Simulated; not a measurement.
Reactions of `[CH3][AlH][SiH2]Br`.

Gas-phase electronic energies from the program, PBE0-D4/def2-TZVP geometries. CBS: MP2 limit from def2 TZ/QZ plus the TZ coupled-cluster correction, frozen cores. This one scheme is used for every species. Double bonds are as drawn, so ΔE can hold a change between cis and trans. DFT in def2-TZVPP. Elements past krypton have def2 core potentials. For Br, I, Se, Sn, Te outer-core shells are correlated without core-valence functions, which leaves a few kJ/mol of doubt a bond. Scalar relativity is left out up to krypton. Each species was taken in one conformer, which may not be the lowest. Close contacts that the SMILES don't draw, and that count in the energies: Br···Al 2.67 Å in `[CH3][AlH][SiH2]Br`.

```
                                                                                reaction  PBE-D4 (kcal/mol)  HF/CBS(def2) (kcal/mol)  CCSD(T)/CBS(def2) (kcal/mol)
     `[CH3][AlH][SiH2]Br` + `CO[SiH2][SiH3]` → `C[SiH2]Br` + `[CH3][AlH][O][SiH2][SiH3]`              -54.8                    -67.4                         -62.6
               `[CH3][AlH][SiH2]Br` + `[OH][AlH2]` → `[AlH2][O][SiH2]Br` + `[CH3][AlH2]`              -18.3                    -38.7                         -26.4
        `[CH3][AlH][SiH2]Br` + `[SiH3]/C=C/I` → `[CH3][AlH]/[CH]=C/I` + `[SiH3][SiH2]Br`               -0.6                     -6.0                          -1.9
                            `[CH3][AlH][SiH2]Br` + H₂Te → `[CH3][AlH][TeH]` + `[SiH3]Br`              -23.3                    -34.7                         -28.6
                                      `[CH3][AlH][SiH2]Br` → `[CH3][AlH][Br]` + `[SiH2]`               45.1                     27.9                          39.2
                                 `[CH3][AlH][SiH2]Br` + HCl → `[CH3][AlH][SiH2]Cl` + HBr                3.2                     -3.4                           2.0
                                  `[CH3][AlH][SiH2]Br` + H₂S → `[CH3][AlH][SiH2]S` + HBr               10.8                      7.8                          10.6
`[CH3][AlH][SiH2]Br` + `O[CH]([SiH3])[SnH3]` → `[CH3][AlH][SiH2][SnH3]` + `OC([SiH3])Br`               14.3                     13.5                          16.8
       `[CH3][AlH][SiH2]Br` + `C/C(O)=C\[SeH]` → `[CH3][AlH][SiH2][SeH]` + `C/C(O)=C/Br`                6.7                      4.0                           6.7
                                `[CH3][AlH][SiH2]Br` + BH₃ → `B[SiH2]Br` + `[CH3][AlH2]`                9.0                      1.4                           7.1
```

Largest T1 diagnostic: 0.014, for `[SiH2]`.

Wall times of runs on species here (2 to 14 atoms): PBE-D4/def2-TZVPP single point (28 runs), 0.2 to 7 s each on 2 to 4 threads; PBE0-D4/def2-TZVPP single point (28 runs), 0.2 to 9.6 s each on 2 to 4 threads; PBE0-D4/def2-TZVP relaxation (28 runs), 0.6 s to 7.7 min each on 2 to 4 threads; PBE0-D4/def2-TZVP vibrational analysis (19 runs), 0.9 s to 5.8 min each on 2 to 4 threads; CCSD(T)/def2-TZVPP single point (28 runs), 0.25 s to 18 min each on 2 to 4 threads, plus one NVIDIA H100 GPU for one of the runs. They ran on various AMD EPYC, Arm Neoverse and Intel Xeon processors (where recorded). Some hosts and some GPUs were shared, so the times are rough. The program was a development build.
